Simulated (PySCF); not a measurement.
## ³³S chemical shifts

Theoretical values (PySCF 2.14): shielding tensors at PBE0/pcSseg-1 (GIAO), structure optimised with GFN2-xTB. Non-relativistic Hamiltonian, one conformer, averaged over atoms made equivalent by symmetry, fast rotation or ring inversion, gas phase.

Shieldings were converted by a linear fit to measured shifts: ³³S: δ = 158.28 − 0.937σ (rms 33.3 ppm, 20 shifts vs sulfate, solution or neat liquid). A few per cent of atoms miss by over 2 rms, more outside the fitted compound classes.

Question: Give the ³³S shifts of `C=CC[SiH2]S[SiH2]P`, `CC#C[Si@@H](O)SC[SiH2]C`, `C=Cc1cc(S[SiH3])n[nH]1`, `C=N[SiH]1SCCS1`.

Answer: 
```tsv
compound	environment	δ (ppm)
C=CC[SiH2]S[SiH2]P	sulfur bonded to 2 Si	-612
CC#C[Si@@H](O)SC[SiH2]C	sulfur bonded to C, Si	-466
C=Cc1cc(S[SiH3])n[nH]1	sulfur bonded to C, Si	-444
C=N[SiH]1SCCS1	sulfur bonded to C, Si, in a 5-membered ring (×2)	-392
```

Question: Order these by ³³S shift, lowest first.
A. C=C[SiH2]C[SiH2]OC(C)=S
B. C#C/C=C/S[Si@H](Cl)C#C
C. C=C1[C@@H](C[SiH3])CS[Si@@H]1O
D. C=N[Si@@H]1S[SiH2]CCN1C
E. C=N[SiH]1SCCS1

Answer: D (-601 ppm, sulfur bonded to 2 Si, in a 6-membered ring), C (-440 ppm, sulfur bonded to C, Si, in a 5-membered ring), E (-392 ppm, sulfur bonded to C, Si, in a 5-membered ring), B (-288 ppm, sulfur bonded to C, Si), A (150 ppm, thione sulfur).

Time and hardware: 9 timed runs behind this (PBE0/pcSseg-1 NMR shielding; inputs of 14 to 21 atoms) took 24 s to 3.4 min of wall time each (median 65 s), on one thread of various Arm Neoverse and Intel Xeon processors. The hosts were shared with other jobs, which can slow a run.
